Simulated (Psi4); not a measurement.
MP2, SCS-MP2 and SOS-MP2 from spin components

System: H₂BO₂, charge +1, singlet, at a GFN2-xTB geometry (a state made from the parent by changing its charge). Level: MP2/cc-pVDZ run with Psi4 1.11. Sums are taken with unrounded values, so a last digit can differ.

Input for Psi4:
```
memory 2 GB

molecule {
1 1
O     1.14874976    0.11439315   -0.40506239
B     0.00000000    0.00000000   -0.00000000
O    -1.14874976   -0.11439315    0.40506239
H     2.04754253    0.12724680   -0.72918209
H    -2.04754253   -0.12724680    0.72918209
}

set {
  basis cc-pvdz
  freeze_core true
}

energy('mp2')
print_variables()
```

It gave an SCF energy of -175.387178 Eh, a same-spin correlation energy of -0.115097 Eh and an opposite-spin one of -0.314891 Eh.

Q: Work out the MP2, SCS-MP2 (6/5 and 1/3) and SOS-MP2 (1.3 and 0) correlation and total energies.

A: MP2: -0.314891 + (-0.115097) = -0.429988 Eh, total -175.817166 Eh, as the program printed. SCS-MP2: 1.2 × (-0.314891) + (-0.115097)/3 = -0.416235 Eh, total -175.803413 Eh. SOS-MP2: 1.3 × (-0.314891) = -0.409358 Eh, total -175.796536 Eh. Opposite spins carry 73 % of the MP2 correlation; same-spin pairs are already kept apart by exchange.
